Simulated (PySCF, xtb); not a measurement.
C₄H₉ClSi, SMILES Cl[C@H]1C[C@H]1C[SiH3]. One conformer was computed; it need not be the lowest.

Harmonic wavenumbers (cm⁻¹) from GFN2-xTB run with xtb at its own minimum, in rising order: 57, 108, 120, 191, 289, 393, 455, 508, 539, 654, 756, 769, 787, 789, 796, 863, 865, 972, 994, 1058, 1065, 1086, 1119, 1181, 1217, 1241, 1276, 1386, 1458, 1471, 2256, 2267, 2272, 2966, 2994, 3025, 3045, 3085, 3105.

Problem. What does B3LYP-D3(BJ)/def2-SVP (PySCF) give at its own minimum? (An estimate is asked for; the answer gives what the named calculation found.)

Solution. 60, 119, 139, 193, 297, 404, 477, 512, 589, 655, 761, 804, 824, 834, 935, 950, 954, 959, 1012, 1040, 1066, 1105, 1134, 1202, 1219, 1228, 1300, 1390, 1436, 1467, 2212, 2218, 2220, 3037, 3093, 3123, 3128, 3183, 3218. Paired by order, the mean absolute difference is 37 cm⁻¹ and the zero-point energies are 70.7 and 72.2 kcal/mol.
